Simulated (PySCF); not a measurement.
Al(H)(Me)(OMe), C₂H₇AlO, SMILES [CH3][AlH][O]C (PBE0/def2-SVP optimised geometry):

```
11

Al     0.240     0.680     0.000
H     -0.679     1.980     0.000
C      2.186     0.680     0.000
H      2.579     0.211     0.918
H      2.608     1.694    -0.066
H      2.580     0.091    -0.845
O     -0.540    -0.834     0.001
C     -1.829    -1.344    -0.001
H     -1.999    -1.980    -0.889
H     -2.002    -1.978     0.888
H     -2.608    -0.557    -0.004
```

Method: PySCF with PBE0/def2-TZVP.

### Question
What are the frontier orbital energies and the dipole moment?

### Answer
HOMO-2 -8.36 eV, HOMO-1 -7.97 eV, HOMO -7.74 eV, LUMO -0.54 eV, LUMO+1 0.48 eV; dipole moment 0.12 D.

On the same geometry PBE/def2-TZVP (PySCF 2.14.0) gives HOMO-2 -6.96 eV, HOMO-1 -6.49 eV, HOMO -6.31 eV, LUMO -1.30 eV, LUMO+1 -0.33 eV; dipole moment 0.03 D.

Meta-Löwdin charges at PBE0/def2-TZVP: Al1 0.86, H2 -0.17, C3 -0.67, H4 0.13, H5 0.13, H6 0.13, O7 -0.63, C8 -0.10, H9 0.11, H10 0.11, H11 0.09.
